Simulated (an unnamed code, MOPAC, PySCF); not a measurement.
Quantity: isomer energy relative to the lowest isomer of its set, in kcal/mol, for 12 gas-phase cases. Each level is set beside frozen-core CCSD(T)/cc-pVTZ (unnamed code) at the same geometry; that level has limits of its own, so these are differences and not errors against nature. The cases were drawn at random from main-group species without core potentials whose T1 diagnostic is under 0.02 (0.04 for open shells) and whose DFT solution showed no instability where it was tested. HF, MP2 and DFT values come from PySCF or the unnamed code, semi-empirical ones (differences of heats of formation) from MOPAC.

```json
[
 {"case": "`Bc1coc(F)c1` against `Bc1ccc(F)o1`", "reference level": "4.29", "PBE-D3(BJ)/def2-TZVP": "6.35"},
 {"case": "`BC(=C)C(=C)C` against `B/C=C/C=C/C`", "reference level": "4.59", "PBE-D3(BJ)/def2-TZVP": "7.80"},
 {"case": "`O/C=C1/CO1` (H–O–C–C torsion 0°) against `C=CC(=O)O` (C–C–C–O torsion 180°, O–C–O–H torsion 0°)", "reference level": "57.8", "PBE-D3(BJ)/def2-TZVP": "52.1"},
 {"case": "`B/C(C=C)=C\\C` against `B/C=C/C=C/C`", "reference level": "5.42", "PBE-D3(BJ)/def2-TZVP": "7.06"},
 {"case": "`Bc1csc(O)c1` against `Bc1sccc1O`", "reference level": "8.27", "PBE-D3(BJ)/def2-TZVP": "8.89"},
 {"case": "`BBBB` against `BB(B)B`", "reference level": "6.71", "PBE-D3(BJ)/def2-TZVP": "7.16"},
 {"case": "`Bc1ccsc1O` against `Bc1sccc1O`", "reference level": "5.95", "PBE-D3(BJ)/def2-TZVP": "6.66"},
 {"case": "`N#C[SiH]([SiH3])[SiH3]` against `N#C[SiH2][SiH2][SiH3]`", "reference level": "0.10", "PBE-D3(BJ)/def2-TZVP": "-0.04"},
 {"case": "`C=C=CC#N` against `CC#CC#N`", "reference level": "3.70", "PBE-D3(BJ)/def2-TZVP": "2.78"},
 {"case": "`COCS` (C–O–C–S torsion -69°, O–C–S–H torsion -68°) against `C[C@@H](O)S` (S–C–O–H torsion 47°, O–C–S–H torsion 66°)", "reference level": "13.0", "PBE-D3(BJ)/def2-TZVP": "11.9"},
 {"case": "`BC(=C)/C=C\\C` against `B/C=C/C=C/C`", "reference level": "6.92", "PBE-D3(BJ)/def2-TZVP": "8.93"},
 {"case": "`B/C(C=C)=C/C` against `B/C=C/C=C/C`", "reference level": "4.36", "PBE-D3(BJ)/def2-TZVP": "6.08"}
]
```

**Question.** How far do PBE and the other levels lie from the reference level over this set, and where does PBE do worst and best?

**Answer.** 
| level | cases | mean signed difference | mean absolute difference | largest |
|---|---|---|---|---|
| B3LYP-D3(BJ)/def2-TZVP | 6 | -0.47 | 0.97 | -1.73 |
| CAM-B3LYP-D3(BJ)/def2-TZVP | 4 | +1.34 | 1.34 | +2.00 |
| PBE-D3(BJ)/def2-TZVP | 12 | +0.37 | 1.69 | -5.74 |
| TPSSh-D3(BJ)/def2-TZVP | 4 | +1.76 | 1.76 | +2.59 |
| frozen-core MP2/cc-pVTZ | 12 | +0.71 | 0.80 | +4.69 |
| B3LYP/3-21G | 12 | +1.70 | 3.05 | +8.59 |
| B3LYP/6-311+G** | 12 | +0.89 | 1.42 | +4.24 |
| B3LYP/6-31G* | 12 | +0.46 | 1.76 | -6.36 |
| B3LYP/LANL2DZ | 4 | -1.04 | 1.04 | -1.95 |
| BP86/6-31G* | 12 | +0.33 | 2.21 | -6.06 |
| M06-2X/6-31G* | 12 | -0.71 | 0.96 | -5.25 |
| PBE/6-31G* | 12 | +0.29 | 2.20 | -5.75 |
| SVWN5/6-31G* | 12 | -0.17 | 1.93 | -7.22 |
| frozen-core MP2/6-31G* | 12 | +0.80 | 1.20 | +4.42 |
| HF/3-21G | 12 | +1.80 | 3.22 | +14.6 |
| HF/6-31G* | 12 | +0.82 | 2.47 | +8.08 |
| HF/STO-3G | 12 | -2.14 | 5.85 | -25.2 |
| HF/cc-pVTZ | 12 | +0.83 | 2.15 | +6.69 |
| AM1 | 12 | -1.06 | 2.56 | -5.64 |
| PM3 | 12 | -1.38 | 3.47 | -8.99 |
| PM6 | 12 | -4.13 | 4.15 | -11.2 |
| PM7 | 12 | -3.46 | 3.74 | -11.1 |
PBE-D3(BJ)/def2-TZVP lies farthest off for `O/C=C1/CO1` (H–O–C–C torsion 0°) against `C=CC(=O)O` (C–C–C–O torsion 180°, O–C–O–H torsion 0°) (-5.74 kcal/mol); `BC(=C)C(=C)C` against `B/C=C/C=C/C` (+3.21 kcal/mol); `Bc1coc(F)c1` against `Bc1ccc(F)o1` (+2.05 kcal/mol). It lies closest for `N#C[SiH]([SiH3])[SiH3]` against `N#C[SiH2][SiH2][SiH3]` (-0.14 kcal/mol); `BBBB` against `BB(B)B` (+0.45 kcal/mol); `Bc1csc(O)c1` against `Bc1sccc1O` (+0.62 kcal/mol).
